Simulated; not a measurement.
Values are calculated unless marked as measured or tabulated.
All-electron atom: neutral mendelevium in [Rn] 5f12 6d1 7s2 (not the ground configuration).

Code: a radial shooting solver on a logarithmic mesh with Libxc functionals. Model: Dirac Kohn-Sham, PBE, spin-unpolarised, spherical densities, point nucleus; open shells are shared between the two j in proportion to 2j + 1.

Energy parts (eV):
total: -975740.17
kinetic: 1275854.49
electron-nucleus: -2594332.74
Hartree: 358315.71
exchange-correlation: -15577.63

Orbitals (lengths in bohr, moments of r in powers of bohr; r(90%) holds 90 % of the orbital's charge):
| orbital | occ. | eigenvalue (eV) | <r^4> | r(90%) |
|---|---|---|---|---|
| 1s1/2 | 2 | -146247.7 | 1.161e-07 | 0.0221 |
| 2s1/2 | 2 | -28335.27 | 0.00001496 | 0.0775 |
| 2p1/2 | 2 | -27381.53 | 8.313e-06 | 0.0665 |
| 2p3/2 | 4 | -21211.43 | 0.00001881 | 0.0819 |
| 3s1/2 | 2 | -7359.223 | 0.0005327 | 0.188 |
| 3p1/2 | 2 | -6929.812 | 0.0004446 | 0.181 |
| 3p3/2 | 4 | -5473.321 | 0.0008033 | 0.209 |
| 3d3/2 | 4 | -4827.625 | 0.0004958 | 0.186 |
| 3d5/2 | 6 | -4550.696 | 0.0005825 | 0.194 |
| 4s1/2 | 2 | -1974.824 | 0.01034 | 0.393 |
| 4p1/2 | 2 | -1776.976 | 0.01030 | 0.393 |
| 4p3/2 | 4 | -1379.789 | 0.01736 | 0.448 |
| 4d3/2 | 4 | -1076.204 | 0.01726 | 0.449 |
| 4d5/2 | 6 | -1006.283 | 0.01977 | 0.464 |
| 4f5/2 | 6 | -606.2531 | 0.01815 | 0.456 |
| 4f7/2 | 8 | -586.7134 | 0.01936 | 0.463 |
| 5s1/2 | 2 | -458.8426 | 0.1667 | 0.783 |
| 5p1/2 | 2 | -377.0960 | 0.1922 | 0.813 |
| 5p3/2 | 4 | -273.2978 | 0.3285 | 0.929 |
| 5d3/2 | 4 | -155.7998 | 0.4992 | 1.03 |
| 5d5/2 | 6 | -140.5055 | 0.5832 | 1.07 |
| 5f5/2 | 5.14286 | -11.4128 | 3.711 | 1.64 |
| 5f7/2 | 6.85714 | -9.1645 | 4.535 | 1.71 |
| 6s1/2 | 2 | -66.0217 | 3.989 | 1.73 |
| 6p1/2 | 2 | -41.4320 | 6.436 | 1.96 |
| 6p3/2 | 4 | -25.1224 | 14.19 | 2.38 |
| 6d3/2 | 0.4 | -1.9122 | 308.3 | 5.03 |
| 6d5/2 | 0.6 | -1.2961 | 548.8 | 5.79 |
| 7s1/2 | 2 | -4.9872 | 337.5 | 5.29 |

The highest occupied level is 6d5/2 at -1.296 eV. The density falls to 0.001 e/bohr^3 at r = 5.07 bohr.

Run time: the calculation behind this took 0.21 s of wall time on one thread (processor not recorded).
